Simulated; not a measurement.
Reactions of AlH4N (`[NH2][AlH2]`).

Gas-phase electronic energies from the program, PBE0-D4/def2-TZVP geometries. CBS: MP2 limit from def2 TZ/QZ plus the TZ coupled-cluster correction, frozen cores. Small cases extrapolate CCSD(T) itself. Functionals use def2-TZVPP. Open shells (•) are unrestricted, without spin–orbit coupling. Spin–orbit coupling would lower the free atoms: a little for Al. def2 core potentials past Kr. Bonds to Br, Sn, Zn are less sure, by a few kJ/mol each and by 10 to 20 or more in all where they break to atoms, as the def2 sets lack core-valence functions. Scalar relativity is left out up to krypton. One conformer a species, not always the lowest. Close contacts that the SMILES don't draw, and that count in the energies: H···Al 1.96 Å in `[AlH2][SiH2][CH2][SnH3]`; Al···F 2.08 Å in `C=C(F)[SiH2][O][AlH2]`.

```
                                                                  reaction  PBE0-D4 (eV)  ωB97M-V (eV)  CCSD/CBS(def2) (eV)  CCSD(T)/CBS(def2) (eV)
                                           `[NH2][AlH2]` → Al• + 4 H• + N•         17.97         18.38                18.11                   18.34
          `[NH2][AlH2]` + `[SiH3][SiH2]Cl` → `[AlH2][SiH]([SiH3])Cl` + NH₃          0.80          1.01                 0.97                    0.95
           `[NH2][AlH2]` + `C[SiH2][SiH2]O` → `C[SiH2][SiH2][AlH2]` + `NO`          3.84          4.13                 4.19                    4.15
               `[NH2][AlH2]` + `O[SiH](O)Br` → `O[SiH](Br)[O][AlH2]` + NH₃         -0.65         -0.68                -0.72                   -0.71
                                        `[NH2][AlH2]` → `[NH2][AlH]`• + H•          3.67          3.97                 3.93                    3.93
       `[NH2][AlH2]` + `B[S][Zn][CH2]N` → `B[S][AlH][NH2]` + `N[CH2][ZnH]`         -0.07         -0.11                -0.08                   -0.07
   `[NH2][AlH2]` + `O[SiH2][CH2][SnH3]` → `[AlH2][SiH2][CH2][SnH3]` + `NO`          3.93          4.27                 4.35                    4.27
           `[NH2][AlH2]` + `C=C(F)[SiH2]O` → `C=C(F)[SiH2][O][AlH2]` + NH₃         -0.81         -0.88                -0.90                   -0.91
                            `[NH2][AlH2]` + `[CH3]`• → `[NH2][AlH]`• + CH₄         -1.08         -0.92                -0.92                   -0.97
`[NH2][AlH2]` + `CBN([SiH3])[SiH3]` → `[NH2][AlH][N]([SiH3])[SiH3]` + `BC`          0.23          0.20                 0.15                    0.17
```

Largest T1 diagnostic: 0.018, for Al•.

Extrapolated directly: `[NH2][AlH2]` → Al• + 4 H• + N•.

Wall times of runs on species here (4 to 15 atoms): PBE0-D4/def2-TZVPP single point (22 runs), 0.25 to 9.5 s each on 2 to 4 threads, plus one NVIDIA H100 GPU for 2 of the runs; wB97M-V/def2-TZVPP single point (22 runs), 0.9 to 24 s each on 2 to 4 threads, plus one NVIDIA H100 GPU for 2 of the runs; PBE0-D4/def2-TZVP relaxation (22 runs), 0.85 s to 3.1 min each on 2 to 4 threads, plus one NVIDIA H100 GPU for 2 of the runs; CCSD(T)/def2-TZVPP single point (20 runs), 0.55 s to 19 min each on 2 to 4 threads, plus one NVIDIA H100 GPU for one of the runs. They ran on various AMD EPYC, Arm Neoverse and Intel Xeon processors (where recorded). Some hosts and some GPUs were shared, and the program was a development build.
